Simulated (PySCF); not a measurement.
Zero-point energy (kcal/mol) of eight boron compounds: PBE-D3(BJ) beside PBE0-D3(BJ), computed with PySCF for isolated molecules in the bases named; differences from unrounded values. The eight are the first of their class met in an unordered collection, after screening for sound electronic states; none was chosen by its value. Each level has its own optimised geometry.

| molecule | basis | PBE0-D3(BJ) |
|---|---|---|
| B(CCH)(Cl)(Me) (C3H4BCl), SMILES C#CB(C)Cl | def2-SVP | 38.24 |
| B(F)(NMe2)(SH) (C2H7BFNS), SMILES CN(C)B(F)S | def2-SVP | 62.98 |
| B(F)(Cl)(OEt) (C2H5BClFO), SMILES O(CC)B(Cl)F | def2-SVP | 50.39 |
| B(Cl)3(NH3) (BCl3H3N), SMILES ClB(Cl)Cl.N (of its parts, which are bonded in the computed structure), neutral, multiplicity 1 | def2-SVP | 30.46 |
| B(H)(Cl)(OEt) (C2H6BClO), SMILES CCOBCl | def2-SVP | 53.76 |
| B(F)(Me)(SeH) (CH₄BFSe), SMILES FB(C)[SeH] | def2-SVP | 32.60 |
| C₃H₇BF₂, SMILES CC(C)B(F)F | def2-SVP | 65.02 |
| B(OH)2(OEt) (C₂H₇BO₃), SMILES CCOB(O)O | def2-SVP | 66.46 |

### Question
Estimate the PBE-D3(BJ) values and say how PBE-D3(BJ) differs from PBE0-D3(BJ) over the set. (The exact figures need the calculation; the answer reports its results.)

### Answer

```
molecule                                                                                                                       PBE-D3(BJ)  difference
-----------------------------------------------------------------------------------------------------------------------------  ----------  ----------
B(CCH)(Cl)(Me) (C3H4BCl), SMILES C#CB(C)Cl                                                                                          37.01       -1.23
B(F)(NMe2)(SH) (C2H7BFNS), SMILES CN(C)B(F)S                                                                                        60.82       -2.15
B(F)(Cl)(OEt) (C2H5BClFO), SMILES O(CC)B(Cl)F                                                                                       48.70       -1.69
B(Cl)3(NH3) (BCl3H3N), SMILES ClB(Cl)Cl.N (of its parts, which are bonded in the computed structure), neutral, multiplicity 1       29.28       -1.18
B(H)(Cl)(OEt) (C2H6BClO), SMILES CCOBCl                                                                                             51.98       -1.78
B(F)(Me)(SeH) (CH₄BFSe), SMILES FB(C)[SeH]                                                                                          31.56       -1.04
C₃H₇BF₂, SMILES CC(C)B(F)F                                                                                                          62.96       -2.05
B(OH)2(OEt) (C₂H₇BO₃), SMILES CCOB(O)O                                                                                              64.12       -2.34
```
PBE-D3(BJ) lies below PBE0-D3(BJ) in 8 and above it in 0 of the eight; the mean signed difference is -1.68 and the largest -2.34 kcal/mol.
